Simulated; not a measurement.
Species: Nb14+. Configuration: [Ar] 3d8 4d1 (not the ground configuration).

All-electron calculation, scalar-relativistic Kohn-Sham, LDA (Slater exchange, Perdew-Wang correlation), spin-polarised, spherical densities, finite nucleus; open shells are filled with parallel spins first (spin-orbit coupling, left out, can overturn this in heavy ions); Fermi nuclear charge, rms radius 4.324 fm. Program: a radial shooting solver on a logarithmic mesh with Libxc functionals.

Energy parts (eV):
part                       energy
total                 -101505.340
kinetic                104551.072
electron-nucleus      -234985.254
Hartree                 31723.682
exchange-correlation    -2794.841

Orbitals (lengths in bohr, moments of r in powers of bohr; <r^-3> diverges for s and p1/2):
orbital  occ.  eigenvalue (eV)      <r^4>      <r>  <r^-3>     <r^2>
1s up       1        -19151.76  8.016e-06  0.03613       -  0.001761
1s down     1        -19151.67  8.015e-06  0.03613       -  0.001761
2s up       1        -2993.306   0.001488   0.1580       -   0.02943
2s down     1        -2989.451   0.001485   0.1580       -   0.02940
2p up       3        -2714.691   0.001064   0.1376    2348   0.02313
2p down     3        -2711.703   0.001060   0.1375    2352   0.02310
3s up       1        -773.6644    0.06927   0.4320       -    0.2132
3s down     1        -769.0400    0.06951   0.4325       -    0.2137
3p up       3        -682.1899    0.07344   0.4303   415.5    0.2147
3p down     3        -677.5059    0.07375   0.4309   413.4    0.2152
3d up       5        -535.2018    0.06976   0.4054   56.64    0.1951
3d down     3        -529.8979    0.07038   0.4064   56.40    0.1960
4d up       1        -241.3717      2.222    1.040   13.58     1.233
4d down     0        -236.5653      2.268    1.043   13.62     1.242

The highest occupied level is 4d up at -241.37 eV. The electron density at the nucleus is 8.357e+04 e/bohr^3 (large components only). The spin density at the nucleus is -3.182 e/bohr^3 (1s -0.527, 2s -6.003, 3s 3.348). Summed over all electrons, <r^2> = 4.714 bohr^2, which gives a Langevin (diamagnetic) susceptibility term of -3.73 x 10^-6 cm^3/mol. The density falls to 0.001 e/bohr^3 at r = 2.01 bohr.

Cost: the calculation behind this took 0.18 s of wall time on one thread (processor not recorded).
